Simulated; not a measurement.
Ionisation ladder of actinium, from Ac22+ to Ac43+. Each ion is in the ground configuration listed by NIST, and IE = E(next ion) - E(this ion). Calculated with a radial shooting solver on a logarithmic mesh with Libxc functionals: Dirac Kohn-Sham, PBE, spin-unpolarised, spherical densities, point nucleus; open shells are shared between the two j in proportion to 2j + 1.

| species | configuration | E (hartree) | IE, Delta-SCF (eV) | -e(HOMO) (eV) | HOMO | <r> HOMO (bohr) | IE, NIST (eV) | kind | error (eV) |
|---|---|---|---|---|---|---|---|---|---|
| Ac22+ | [Kr] 4d10 4f14 5s2 5p5 | -25605.6536 | 640.49 | 607.39 | 5p3/2 | 0.752 | 640 | theory | +0.5 |
| Ac23+ | [Kr] 4d10 4f14 5s2 5p4 | -25582.1160 | 671.55 | 637.93 | 5p3/2 | 0.745 | 670 | theory | +1.6 |
| Ac24+ | [Kr] 4d10 4f14 5s2 5p3 | -25557.4370 | 702.88 | 668.73 | 5p3/2 | 0.739 | 710 | theory | -7.1 |
| Ac25+ | [Kr] 4d10 4f14 5s2 5p2 | -25531.6067 | 734.46 | 699.80 | 5p3/2 | 0.733 | 780 | theory | -45.5 |
| Ac26+ | [Kr] 4d10 4f14 5s2 5p1 | -25504.6157 | 766.32 | 731.11 | 5p3/2 | 0.727 | 820 | theory | -53.7 |
| Ac27+ | [Kr] 4d10 4f14 5s2 | -25476.4540 | 900.07 | 882.72 | 5s1/2 | 0.655 | 920 | theory | -19.9 |
| Ac28+ | [Kr] 4d10 4f14 5s1 | -25443.3770 | 934.98 | 917.47 | 5s1/2 | 0.650 | 950 | theory | -15.0 |
| Ac29+ | [Kr] 4d10 4f14 | -25409.0173 | 1091.2 | 1057.7 | 4f7/2 | 0.363 | 1030 | theory | +61.2 |
| Ac30+ | [Kr] 4d10 4f13 | -25368.9168 | 1150.6 | 1116.4 | 4f7/2 | 0.359 | 1100 | theory | +50.6 |
| Ac31+ | [Kr] 4d10 4f12 | -25326.6324 | 1211.2 | 1176.3 | 4f7/2 | 0.354 | 1170 | theory | +41.2 |
| Ac32+ | [Kr] 4d10 4f11 | -25282.1227 | 1272.8 | 1237.3 | 4f7/2 | 0.350 | 1240 | theory | +32.8 |
| Ac33+ | [Kr] 4d10 4f10 | -25235.3468 | 1335.6 | 1299.4 | 4f7/2 | 0.346 | 1310 | theory | +25.6 |
| Ac34+ | [Kr] 4d10 4f9 | -25186.2641 | 1399.5 | 1362.6 | 4f7/2 | 0.342 | 1380 | theory | +19.5 |
| Ac35+ | [Kr] 4d10 4f8 | -25134.8346 | 1464.4 | 1426.9 | 4f7/2 | 0.339 | 1460 | theory | +4.4 |
| Ac36+ | [Kr] 4d10 4f7 | -25081.0188 | 1530.4 | 1492.2 | 4f7/2 | 0.335 | 1530 | theory | +0.4 |
| Ac37+ | [Kr] 4d10 4f6 | -25024.7774 | 1597.5 | 1558.6 | 4f7/2 | 0.332 | 1610 | theory | -12.5 |
| Ac38+ | [Kr] 4d10 4f5 | -24966.0718 | 1665.6 | 1626.1 | 4f7/2 | 0.328 | 1680 | theory | -14.4 |
| Ac39+ | [Kr] 4d10 4f4 | -24904.8634 | 1734.7 | 1694.6 | 4f7/2 | 0.325 | 1750 | theory | -15.3 |
| Ac40+ | [Kr] 4d10 4f3 | -24841.1143 | 1804.9 | 1764.1 | 4f7/2 | 0.322 | 1820 | theory | -15.1 |
| Ac41+ | [Kr] 4d10 4f2 | -24774.7868 | 1876.0 | 1834.6 | 4f7/2 | 0.318 | 1900 | theory | -24.0 |
| Ac42+ | [Kr] 4d10 4f1 | -24705.8438 | 1948.2 | 1906.2 | 4f7/2 | 0.315 | 1970 | theory | -21.8 |
| Ac43+ | [Kr] 4d10 | -24634.2483 | 2318.0 | 2265.4 | 4d5/2 | 0.338 | 2298 | theory | +20.0 |

Reference values: NIST Atomic Spectra Database (exp. = measured, semi-emp. = semi-empirical, theory = theoretical value adopted there). The ionisation energy per charge of the ion left behind rises most, in proportion, at Ac43+ ([Kr] 4d10), from 45.307 to 52.681 eV. Spin polarisation and multiplet splitting are left out, so open shells lie too high by an amount that depends on their filling. Sharing an open shell by 2j + 1 raises it above the true ground level by a part of the spin-orbit splitting, which enters the differences from NIST.

Beside tabulated values, note that spin-unpolarised runs miss the spin-polarisation part of the exchange energy of open shells.

Run times: 23 timed runs behind this took 0.14 to 0.2 s of wall time each (median 0.16 s), on one thread (processor not recorded).
